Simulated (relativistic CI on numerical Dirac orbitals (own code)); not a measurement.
# Calculated levels, Cm⁶⁴⁺

Calculated at this level of theory: Dirac-Coulomb-Breit CI, separate exchange-only KLI orbitals for each configuration, a model potential for QED, unscaled Slater integrals (own radial code, finite nucleus).

Configurations in the expansion (outside the closed core [Ar] 3d10): 4s²4p², 4s²4p4d, 4s4p³, 4s²4d², 4p⁴, 4s²4p4f, 4s4p²4d, 4s²4f², 4s4p²4f, 4p²4d², 4s²4d4f, 4s4p4d², 4p³4d, 4p²4f², 4s4p4d4f, 4p³4f, 4s4p4f², 4p²4d4f, 4s²4d5s, 4s²4p5s, 4s²4f5s, 4s²4p5p, 4s4p4d5s, 4p³5s, 4s²4p5d, 4s4p²5s, 4s4p4f5s, 4s²4p5f, 4p²4d5s, 4s²4p5g, 4s4p²5p, 4p²4f5s, 4s²5s², 4s4p²5d, 4s4p²5f, 4s²4p6s. Levels of other configurations are missing.

The lowest level is 4s²4p² ³P0, with 68 % of that term; Hund's rules for 4s²4p² give ³P with J = 0, in agreement.

```
No.  Configuration  Term  J   E (eV)    %  Lifetime (s)   jj configuration (%)
  1         4s²4p²    ³P  0     0.00   68                        4p1/2^2 (100)
  2         4s²4p²    ³P  1   387.34  100      2.92e-09      4p1/2 4p3/2 (100)
  3         4s²4p²    ¹D  2   393.48   65      2.52e-08      4p1/2 4p3/2 (100)
  4          4s4p³   ³P°  2   546.80   48      1.61e-11          4s 4p3/2 (98)
  5          4s4p³   ³D°  1   568.26   30      2.83e-13          4s 4p3/2 (94)
  6        4s²4p4d   ³F°  2   620.43   75      2.13e-11       4p1/2 4d3/2 (99)
  7        4s²4p4d   ³D°  1   649.98   48      7.72e-14       4p1/2 4d3/2 (94)
  8        4s²4p4d   ³P°  2   714.40   47      8.62e-13       4p1/2 4d5/2 (98)
  9        4s²4p4d   ³F°  3   715.90   49      1.13e-12       4p1/2 4d5/2 (99)
 10        4s4p²4d    ³D  1   782.11   46      7.20e-12  4s 4p1/2^2 4d3/2 (99)
 11         4s²4p²    ³P  2   785.53   61      2.43e-10           4p3/2^2 (94)
 12        4s4p²4d    ³D  2   788.26   29      7.32e-12  4s 4p1/2^2 4d3/2 (94)
 13         4s²4p²    ¹S  0   799.16   67      6.24e-10           4p3/2^2 (99)
 14        4s4p²4d    ³D  3   872.13   37      1.09e-12  4s 4p1/2^2 4d5/2 (98)
 15        4s4p²4d    ³F  2   884.25   26      1.01e-12  4s 4p1/2^2 4d5/2 (98)
 16          4s4p³   ³D°  2   926.90   49      6.58e-13  4s 4p1/2 4p3/2^2 (98)
 17          4s4p³   ³D°  3   940.68   97      8.11e-13  4s 4p1/2 4p3/2^2 (97)
 18          4s4p³   ³P°  0   948.79   95      3.82e-13  4s 4p1/2 4p3/2^2 (95)
 19          4s4p³   ³P°  1   961.09   43      2.29e-13  4s 4p1/2 4p3/2^2 (95)
 20          4s4p³   ¹D°  2   962.75   70      1.60e-13  4s 4p1/2 4p3/2^2 (91)
 21        4s²4p4f    ³G  3   964.14   73      1.37e-12       4p1/2 4f5/2 (99)
 22          4s4p³   ³S°  1   965.36   36      1.19e-13  4s 4p1/2 4p3/2^2 (98)
 23        4s²4p4f    ³F  2   973.66   46      1.41e-12       4p1/2 4f5/2 (99)
 24        4s²4p4f    ³D  3   994.28   52      1.86e-12       4p1/2 4f7/2 (98)
 25        4s²4p4f    ³G  4   994.65   42      2.45e-12       4p1/2 4f7/2 (99)
 26        4s²4p4d   ³D°  2  1032.74   49      8.66e-14       4p3/2 4d3/2 (91)
 27        4s²4p4d   ³F°  3  1034.56   48      1.30e-13       4p3/2 4d3/2 (97)
 28        4s²4p4d   ³P°  0  1035.35   95      1.09e-13       4p3/2 4d3/2 (95)
 29        4s²4p4d   ³P°  1  1035.48   54      1.02e-13       4p3/2 4d3/2 (95)
 30        4s²4p4d   ³F°  4  1095.33   99      1.40e-09       4p3/2 4d5/2 (99)
```

Energies count from the lowest computed level; ° marks odd parity; lifetimes are radiative, by E1, M1, E2, M2 decay to levels of this space only. Filled j subshells are mostly left out of the jj labels.

The mean weight of the leading LS term, summed over parents, in these 30 levels is 58 %, and that of the leading jj configuration (from the same eigenvectors) 97 %, so jj coupling describes them better and the LS labels are nominal.

At this charge energies of transitions that change n are usually good to better than 1 %, and those within a shell (Δn = 0) to a few per cent.

LS names give the leading component of a level, which can be under half, so a name can repeat, a term be missing and a line seem to break the LS rules.

Timing: the run behind this took 3.2 s of wall time on one thread (processor not recorded).
